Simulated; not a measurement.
Pu4+, 90 electrons, occupied as [Rn] 5f3 6d1 (not the ground configuration).

Calculated with a radial shooting solver on a logarithmic mesh with Libxc functionals: Dirac Kohn-Sham, PBEsol, spin-unpolarised, spherical densities, point nucleus; open shells fill j = l - 1/2 first.

Energy parts (hartree):
| part | energy |
|---|---|
| total | -29681.7855 |
| kinetic | 36885.1885 |
| electron-nucleus | -76955.7149 |
| Hartree | 10878.1619 |
| exchange-correlation | -489.4210 |

Orbitals (lengths in bohr, moments of r in powers of bohr; <r^-3> diverges for s and p1/2):
1s1/2: occ. 2; eigenvalue (hartree) -4487.563; <r^2> 0.0002458
2s1/2: occ. 2; eigenvalue (hartree) -846.3678; <r^2> 0.003610
2p1/2: occ. 2; eigenvalue (hartree) -816.5225; <r^2> 0.002477
2p3/2: occ. 4; eigenvalue (hartree) -659.8715; <r^2> 0.003640; <r^-3> 38200
3s1/2: occ. 2; eigenvalue (hartree) -216.4459; <r^2> 0.02338
3p1/2: occ. 2; eigenvalue (hartree) -202.9267; <r^2> 0.02096
3p3/2: occ. 4; eigenvalue (hartree) -166.6267; <r^2> 0.02706; <r^-3> 9563
3d3/2: occ. 4; eigenvalue (hartree) -145.4880; <r^2> 0.02025; <r^-3> 1706
3d5/2: occ. 6; eigenvalue (hartree) -138.2172; <r^2> 0.02186; <r^-3> 1296
4s1/2: occ. 2; eigenvalue (hartree) -57.14231; <r^2> 0.1079
4p1/2: occ. 2; eigenvalue (hartree) -51.02467; <r^2> 0.1074
4p3/2: occ. 4; eigenvalue (hartree) -41.45117; <r^2> 0.1345; <r^-3> 2554
4d3/2: occ. 4; eigenvalue (hartree) -31.79194; <r^2> 0.1331; <r^-3> 429.5
4d5/2: occ. 6; eigenvalue (hartree) -30.04471; <r^2> 0.1416; <r^-3> 317.3
4f5/2: occ. 6; eigenvalue (hartree) -17.33595; <r^2> 0.1334; <r^-3> 79.42
4f7/2: occ. 8; eigenvalue (hartree) -16.87187; <r^2> 0.1376; <r^-3> 74.12
5s1/2: occ. 2; eigenvalue (hartree) -14.16455; <r^2> 0.4561
5p1/2: occ. 2; eigenvalue (hartree) -11.74849; <r^2> 0.4929
5p3/2: occ. 4; eigenvalue (hartree) -9.40566; <r^2> 0.6159; <r^-3> 623.4
5d3/2: occ. 4; eigenvalue (hartree) -5.87067; <r^2> 0.7644; <r^-3> 88.24
5d5/2: occ. 6; eigenvalue (hartree) -5.51790; <r^2> 0.8150; <r^-3> 64.34
6s1/2: occ. 2; eigenvalue (hartree) -3.40217; <r^2> 2.081
6p1/2: occ. 2; eigenvalue (hartree) -2.65690; <r^2> 2.510
6p3/2: occ. 4; eigenvalue (hartree) -2.21727; <r^2> 3.195; <r^-3> 114.6
5f5/2: occ. 3; eigenvalue (hartree) -1.74494; <r^2> 1.657; <r^-3> 8.634
5f7/2: occ. 0; eigenvalue (hartree) -1.69671; <r^2> 1.723; <r^-3> 7.929
6d3/2: occ. 1; eigenvalue (hartree) -1.31354; <r^2> 5.291; <r^-3> 11.60
6d5/2: occ. 0; eigenvalue (hartree) -1.26743; <r^2> 5.631; <r^-3> 8.450

The highest occupied level is 6d3/2 at -35.743 eV. The configuration is held as typed, so some empty levels lie below it. Summed over all electrons, <r^2> = 49.22 bohr^2, which gives a Langevin (diamagnetic) susceptibility term of -39 x 10^-6 cm^3/mol.

Timing: the calculation behind this took 0.3 s of wall time on one thread (processor not recorded).
